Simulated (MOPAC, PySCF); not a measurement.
C₂H₆OSi, SMILES `[SiH2]=C(C)O` (Si–C–O–H torsion 17°), neutral singlet in the gas phase. 

Z-matrix (Å, degrees):
```
C
O 1 1.3582
H 2 0.9658 1 110.21
C 1 1.4911 2 110.37 3 -174.84
H 4 1.0886 1 111.45 2 -176.33
H 4 1.0940 5 109.00 1 -122.70
H 4 1.0944 5 108.77 6 -116.65
Si 1 1.7744 2 125.16 3 16.80
H 8 1.4775 1 111.88 2 -158.39
H 8 1.4846 9 114.50 1 -128.44
```
Charge 0, spin multiplicity 1.

All levels are single points at this geometry (B3LYP-D3(BJ)/def2-TZVP); Pople sets use spherical d functions. Orbital energies aren't observables, and empty levels follow the basis.

HF/3-21G in PySCF gives gap (eV) = 9.64.

Task: Estimate the gap (eV) from each of these levels: B3LYP-D3(BJ)/def2-TZVP in PySCF; B3LYP/6-31G* in PySCF; PBE/6-31G* in PySCF; SVWN5/6-31G* in PySCF; AM1 in MOPAC.

Result: 
| level | gap (eV) |
|---|---|
| B3LYP-D3(BJ)/def2-TZVP in PySCF | 3.89 |
| B3LYP/6-31G* in PySCF | 4.01 |
| PBE/6-31G* in PySCF | 2.68 |
| SVWN5/6-31G* in PySCF | 2.67 |
| AM1 in MOPAC | 7.41 |
